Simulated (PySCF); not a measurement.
**A survey of 29Si NMR shifts**

Computed data (PySCF 2.14): geometry: GFN2-xTB, shielding tensors at PBE0/pcSseg-1 (GIAO). Rapidly exchanging positions averaged, gas phase, one computed conformer, non-relativistic Hamiltonian.

Shieldings were converted by a linear fit to measured shifts: 29Si: δ = 279.94 − 0.822σ (rms 8.9 ppm, 72 shifts, 25.8 ppm with the 6 outliers that the fit left out vs TMS, solution or neat liquid). A few per cent of atoms miss by over 2 rms, more outside the fitted compound classes.

Problem. Give the 29Si shifts of `C/C=C1\[SiH2][C@@H](CCl)[C@H]1F`, `CC#C[SiH2]O[SiH2]O`, `N#CC[Si@@H]([SiH3])C[SiH2]Cl`, `C#C[Si@@]([SiH3])(Cl)[Si@H](N)[SiH2]C`, `CO[Si@@H](CCl)[Si@@H](O)CCl`, `C[Si@@H](Cl)C#C[SiH2]N([SiH3])[SiH3]`.

Solution. 
```json
{"compound": "C/C=C1\\[SiH2][C@@H](CCl)[C@H]1F", "environment": "silicon bonded to 2 C, 2 H, in a 4-membered ring", "δ (ppm)": "-53.4"}
{"compound": "[CH3:1][C:2]#[C:3][SiH2:4][O:5][SiH2:6][OH:7]", "environment": "Si6: silicon bonded to 2 O, 2 H", "δ (ppm)": "-39.9"}
{"compound": "[CH3:1][C:2]#[C:3][SiH2:4][O:5][SiH2:6][OH:7]", "environment": "Si4: silicon bonded to C, O, 2 H", "δ (ppm)": "-55.3"}
{"compound": "[N:1]#[C:2][CH2:3][Si@@H:4]([SiH3:5])[CH2:6][SiH2:7][Cl:8]", "environment": "Si7: silicon bonded to C, Cl, 2 H", "δ (ppm)": "-17.2"}
{"compound": "[N:1]#[C:2][CH2:3][Si@@H:4]([SiH3:5])[CH2:6][SiH2:7][Cl:8]", "environment": "Si4: silicon bonded to 2 C, Si, H", "δ (ppm)": "-35.2"}
{"compound": "[N:1]#[C:2][CH2:3][Si@@H:4]([SiH3:5])[CH2:6][SiH2:7][Cl:8]", "environment": "Si5: silicon bonded to Si, 3 H", "δ (ppm)": "-100.7"}
{"compound": "[CH:1]#[C:2][Si@@:3]([SiH3:4])([Cl:5])[Si@H:6]([NH2:7])[SiH2:8][CH3:9]", "environment": "Si3: silicon bonded to C, Cl, 2 Si", "δ (ppm)": "-29.1"}
{"compound": "[CH:1]#[C:2][Si@@:3]([SiH3:4])([Cl:5])[Si@H:6]([NH2:7])[SiH2:8][CH3:9]", "environment": "Si6: silicon bonded to N, 2 Si, H", "δ (ppm)": "-35.2"}
{"compound": "[CH:1]#[C:2][Si@@:3]([SiH3:4])([Cl:5])[Si@H:6]([NH2:7])[SiH2:8][CH3:9]", "environment": "Si8: silicon bonded to C, Si, 2 H", "δ (ppm)": "-72.5"}
{"compound": "[CH:1]#[C:2][Si@@:3]([SiH3:4])([Cl:5])[Si@H:6]([NH2:7])[SiH2:8][CH3:9]", "environment": "Si4: silicon bonded to Si, 3 H", "δ (ppm)": "-89.6"}
{"compound": "[CH3:1][O:2][Si@@H:3]([CH2:4][Cl:5])[Si@@H:6]([OH:7])[CH2:8][Cl:9]", "environment": "Si6: silicon bonded to C, O, Si, H", "δ (ppm)": "-18.8"}
{"compound": "[CH3:1][O:2][Si@@H:3]([CH2:4][Cl:5])[Si@@H:6]([OH:7])[CH2:8][Cl:9]", "environment": "Si3: silicon bonded to C, O, Si, H", "δ (ppm)": "-22.3"}
{"compound": "[CH3:1][Si@@H:2]([Cl:3])[C:4]#[C:5][SiH2:6][N:7]([SiH3:8])[SiH3:9]", "environment": "Si2: silicon bonded to 2 C, Cl, H", "δ (ppm)": "-25.9"}
{"compound": "[CH3:1][Si@@H:2]([Cl:3])[C:4]#[C:5][SiH2:6][N:7]([SiH3:8])[SiH3:9]", "environment": "Si8/9: silicon bonded to N, 3 H (×2)", "δ (ppm)": "-45.2"}
{"compound": "[CH3:1][Si@@H:2]([Cl:3])[C:4]#[C:5][SiH2:6][N:7]([SiH3:8])[SiH3:9]", "environment": "Si6: silicon bonded to C, N, 2 H", "δ (ppm)": "-50.2"}
```

Problem. Match the shifts -4.7, -27.7, -51.0 ppm to `N#C/C=C1C=C/C(=C\F)[SiH2]/1`, `C#CC(=C=S)[SiH2]Cl`, `F[C@@H]1C=C[C@H](CCCl)[SiH2]1`.

Solution. -4.7: C#CC(=C=S)[SiH2]Cl (silicon bonded to C, Cl, 2 H); -27.7: F[C@@H]1C=C[C@H](CCCl)[SiH2]1 (silicon bonded to 2 C, 2 H, in a 5-membered ring); -51.0: N#C/C=C1C=C/C(=C\F)[SiH2]/1 (silicon bonded to 2 C, 2 H, in a 5-membered ring).

Cost: 9 timed runs behind this (PBE0/pcSseg-1 NMR shielding; inputs of 10 to 21 atoms) needed 39 s to 1.8 min of wall time each (median 76 s), on one thread of various Arm Neoverse processors. The hosts were shared with other jobs.
